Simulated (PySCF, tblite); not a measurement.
Isomers of C4H11OPS. All values are computed: GFN2-xTB (tblite) harmonic vibrations without scaling, gas phase. Against measured fundamentals such values can be off by several per cent, at times by over 20. Modes of hydrogen on phosphorus can be 10 to 20 % off. One conformer each.

Electronic energies: PBE0/pcSseg-1 single points on the GFN2-xTB geometries (PySCF, gas phase).

```csv
SMILES,"electronic energy, lowest = 0 (kcal/mol)"
CC[P@H](=O)CSC,11.8
CSCP(C)(C)=O,0.0
COCP(C)(C)=S,7.8
```

How do GFN2-xTB zero-point energies change the relative energies?

| SMILES | ZPE (kcal/mol) | of it from modes above 1550 cm⁻¹ | electronic (kcal/mol) | with ZPE, lowest = 0 (kcal/mol) | lowest mode (cm⁻¹) | rings |
| --- | --- | --- | --- | --- | --- | --- |
| CSCP(C)(C)=O | 89.5 | 47.5 | 0.0 | 0.0 | 39 | 0 |
| COCP(C)(C)=S | 89.8 | 46.6 | 7.8 | 8.1 | 65 | 0 |
| CC[P@H](=O)CSC | 89.9 | 46.2 | 11.8 | 12.2 | 45 | 0 |

The zero-point energies span 0.4 kcal/mol, from `CSCP(C)(C)=O` to `CC[P@H](=O)CSC`. The order is unchanged.

And how do the electronic energies of GFN2-xTB itself compare?

`CSCP(C)(C)=O` 0.0; `COCP(C)(C)=S` 18.1; `CC[P@H](=O)CSC` 1.8 kcal/mol, lowest = 0. Against the energies above, taken from the same isomer `CSCP(C)(C)=O`, the largest difference is 10.3 kcal/mol.

What do entropy and thermal enthalpy add at 298.15 K and 1 bar (rigid rotor, harmonic oscillator, one conformer each)?

```csv
SMILES,point group,symmetry number,S (cal/(mol K)),H − H(0) (kcal/mol),ZPE + H − H(0) − TS (kcal/mol)
CSCP(C)(C)=O,C1,1,101.7,7.42,66.6
COCP(C)(C)=S,Cs,1,101.8,7.40,66.9
CC[P@H](=O)CSC,C1,1,100.9,7.12,66.9
```

Wall-clock times with 18 atoms in the input, where recorded: PBE0/pcSseg-1 NMR shielding in PySCF (3 runs), 29 to 84 s each. They ran on one thread of Arm Neoverse V1 (where recorded). Some hosts were shared with other jobs.
